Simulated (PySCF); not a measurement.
Intended: C₆H₁₀O, charge -1, doublet, at a GFN2-xTB geometry (a state made from the parent by changing its charge; the spin is typed, not shown lowest) (in this run its highest filled SCF level lies above zero, so its values depend strongly on the basis, on diffuse functions most of all), R2SCAN/6-31G run with PySCF.

Input for PySCF:
```python
from pyscf import gto, scf, dft

mol = gto.M(
    atom='''
O     2.39776947    0.43521367    0.09774069
C     1.10754478    0.20299544    0.06731539
C     0.09634761    1.31715256    0.25994202
C    -1.18468351    1.02011330   -0.52995696
C    -1.76663174   -0.32341563   -0.10309212
C    -0.74732093   -1.43850132   -0.31174654
C     0.53338526   -1.13963547    0.47799032
H    -0.19907437    1.45057853    1.32754437
H     0.53070798    2.26509336   -0.07203351
H    -1.93388380    1.81155179   -0.37736419
H    -0.94856821    0.98444114   -1.59742373
H    -2.68713438   -0.53706999   -0.66539485
H    -2.03102262   -0.27618323    0.95900636
H    -1.18467022   -2.40011957   -0.00356403
H    -0.50536451   -1.50700903   -1.37629905
H     1.27582020   -1.92352235    0.29972039
H     0.26918539   -1.18172325    1.56117011
''',
    basis='6-31g',
    charge=-1,
    spin=3,
    verbose=4,
)

mf = dft.UKS(mol)
mf.xc = 'r2scan'
mf.kernel()
```

It wrote (shortened):

```
PySCF version 2.14.0

[INPUT] verbose = 4
[INPUT] num. atoms = 17
[INPUT] num. electrons = 55
[INPUT] charge = -1
[INPUT] spin (= nelec alpha-beta = 2S) = 3
[INPUT] symmetry False subgroup None
[INPUT] Mole.unit = angstrom
[INPUT] Symbol           X                Y                Z      unit          X                Y                Z       unit  Magmom
[...]
nuclear repulsion = 307.382926456138
number of shells = 55
number of NR pGTOs = 194
number of NR cGTOs = 83
basis = 6-31g
ecp = {}

******** <class 'pyscf.dft.uks.UKS'> ********
method = UKS
initial guess = minao
damping factor = 0
level_shift factor = 0
DIIS = <class 'pyscf.scf.diis.CDIIS'>
diis_start_cycle = 1
diis_space = 8
diis_damp = 0
SCF conv_tol = 1e-09
SCF conv_tol_grad = None
SCF max_cycles = 50
direct_scf = True
direct_scf_tol = 1e-13
number electrons alpha = 29  beta = 26
XC library pyscf.dft.libxc version 7.1.2
    S. Lehtola, C. Steigemann, M. J. T. Oliveira, and M. A. L. Marques,  SoftwareX 7, 1–5 (2018)
XC functionals = r2scan
    J. W. Furness, A. D. Kaplan, J. Ning, J. P. Perdew, and J. Sun,  J. Phys. Chem. Lett. 11, 8208–8215 (2020)
    J. W. Furness, A. D. Kaplan, J. Ning, J. P. Perdew, and J. Sun,  J. Phys. Chem. Lett. 11, 9248–9248 (2020)
    J. W. Furness, A. D. Kaplan, J. Ning, J. P. Perdew, and J. Sun,  J. Phys. Chem. Lett. 11, 8208–8215 (2020)
    J. W. Furness, A. D. Kaplan, J. Ning, J. P. Perdew, and J. Sun,  J. Phys. Chem. Lett. 11, 9248–9248 (2020)
radial grids:
    Treutler-Ahlrichs [JCP 102, 346 (1995); DOI:10.1063/1.469408] (M4) radial grids

becke partition: Becke, JCP 88, 2547 (1988); DOI:10.1063/1.454033
pruning grids: <function nwchem_prune>
grids dens level: 3
symmetrized grids: False
atomic radii adjust function: <function treutler_atomic_radii_adjust>
small_rho_cutoff = 0
Set gradient conv threshold to 3.16228e-05
tot grids = 196872
init E= -310.056005693895

cycle= 1 E= -309.204570208334  delta_E= 0.851  |g|= 0.523  |ddm|= 6.42

cycle= 2 E= -308.828301481005  delta_E= 0.376  |g|= 1.05  |ddm|= 3.48

cycle= 3 E= -309.32725014472  delta_E= -0.499  |g|= 0.233  |ddm|= 2.04

cycle= 4 E= -309.350922231437  delta_E= -0.0237  |g|= 0.123  |ddm|= 0.532

cycle= 5 E= -309.357716639664  delta_E= -0.00679  |g|= 0.034  |ddm|= 0.55

cycle= 6 E= -309.358211104406  delta_E= -0.000494  |g|= 0.0179  |ddm|= 0.398

cycle= 7 E= -309.358397638583  delta_E= -0.000187  |g|= 0.00488  |ddm|= 0.232

cycle= 8 E= -309.358413062872  delta_E= -1.54e-05  |g|= 0.00137  |ddm|= 0.0557

cycle= 9 E= -309.358414245579  delta_E= -1.18e-06  |g|= 0.000366  |ddm|= 0.0089

cycle= 10 E= -309.358414332758  delta_E= -8.72e-08  |g|= 0.000119  |ddm|= 0.00495

cycle= 11 E= -309.358414345642  delta_E= -1.29e-08  |g|= 6.55e-05  |ddm|= 0.00173

cycle= 12 E= -309.358414348223  delta_E= -2.58e-09  |g|= 3.11e-05  |ddm|= 0.00121

cycle= 13 E= -309.358414348655  delta_E= -4.32e-10  |g|= 2.43e-05  |ddm|= 0.000825

Extra cycle  E= -309.358414345687  delta_E= 2.97e-09  |g|= 6.46e-05  |ddm|= 0.00167
converged SCF energy = -309.358414345687  <S^2> = 3.7592948  2S+1 = 4.0046447
```

Q: Find the mistake and give the fix.

A: The spin was typed as 3, another state of the same parity. The run ends without an error, but with the wrong result: -309.35841 Eh against -309.56842 Eh for the correct input (131.8 kcal/mol). Signs: electrons (alpha, beta) 29, 26 in place of 28, 27; <S^2> 3.76 in place of 0.75. Mend: spin=1.
```diff
     charge=-1,
-    spin=3,
+    spin=1,
 )
```
